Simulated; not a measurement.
Ra2+, configuration [Hg] 6p4 5f2 (not the ground configuration). All-electron calculation, Dirac Kohn-Sham, BLYP, spin-unpolarised, spherical densities, point nucleus; open shells are shared between the two j in proportion to 2j + 1. Program: a radial shooting solver on a logarithmic mesh with Libxc functionals.

Normalised radial functions P(r) = r R(r) (large component), r in bohr:

```
   r/bohr * 5d5/2 (the largest magnitude, 1.15, reaches the edge; | marks zero)
 0.001436                             *
 0.001961                             *
 0.002658                             *
 0.003603                             *
 0.004922                             *
  0.00667                             *
 0.009113                             *
  0.01235                             *
  0.01687                             |*
  0.02287                             |*
  0.03099                             |  *
  0.04234                             |    *
  0.05738                             |      *
  0.07839                             |         *
   0.1062                             |         *
    0.144                             |    *
   0.1967                        *    |
   0.2666               *             |
   0.3642                  *          |
   0.4936                             |  *
   0.6689                             |                   *
   0.9139                             |                          *
    1.239                             |                    *
    1.692                             |         *
    2.293                             |  *
    3.133                             |*
    4.246                             *
    5.754                             *
    7.861                             *
```

5d5/2: eigenvalue -79.359 eV, 2 radial nodes at r = 0.168, 0.467 bohr, <r> = 1.01 bohr, 90 % of the charge inside 1.49 bohr.

The calculation behind this took 0.31 s of wall time on one thread (processor not recorded).
